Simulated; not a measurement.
The numbers below are computed, except where a source is named.
All-electron atom: Md2+ in [Rn] 5f13.

Level of theory: non-relativistic Kohn-Sham, PBE, spin-unpolarised, spherical densities, point nucleus; relativity is left out, which matters for an element this heavy (a radial shooting solver on a logarithmic mesh with Libxc functionals).

Energy parts (eV):
total: -871726.49
kinetic: 871566.72
electron-nucleus: -2067902.08
Hartree: 338433.91
exchange-correlation: -13825.04

Orbitals (lengths in bohr, moments of r in powers of bohr; r(max) is where P^2 peaks):
orbital	occ.	eigenvalue (eV)	r(max)	<1/r>	<r^2>
1s	2	-121954.5	0.009938	100.4	0.0002990
2s	2	-21559.24	0.05363	23.91	0.004558
2p	6	-20925.77	0.04146	23.97	0.003338
3s	2	-5602.470	0.1441	9.496	0.02707
3p	6	-5285.982	0.1347	9.467	0.02458
3d	10	-4694.561	0.1046	9.430	0.01843
4s	2	-1484.336	0.3105	4.383	0.1177
4p	6	-1333.257	0.3063	4.313	0.1169
4d	10	-1050.214	0.2926	4.177	0.1133
4f	14	-654.0099	0.2437	3.973	0.1009
5s	2	-330.8735	0.6228	2.092	0.4748
5p	6	-268.8856	0.6371	2.003	0.5101
5d	10	-158.5707	0.6711	1.806	0.6113
6s	2	-52.7603	1.348	0.8563	2.515
6p	6	-36.1402	1.480	0.7515	3.238
5f	13	-27.8908	0.7739	1.332	1.196

The highest occupied level is 5f at -27.891 eV. Virial ratio -V/T = 2.00018. The electron density at the nucleus is 7.46e+05 e/bohr^3. For comparison, the ionisation energy in NIST's Atomic Spectra Database is 24.3 eV (semi-empirical). In exact Kohn-Sham theory the highest level is minus the ionisation energy, but local and semilocal functionals leave it too shallow, through self-interaction and a potential that decays too fast; potentials with the right tail come closer.

Beside tabulated values, note that spin-unpolarised runs miss the spin-polarisation part of the exchange energy of open shells.

Timing: the calculation behind this took 0.14 s of wall time on one thread (processor not recorded).
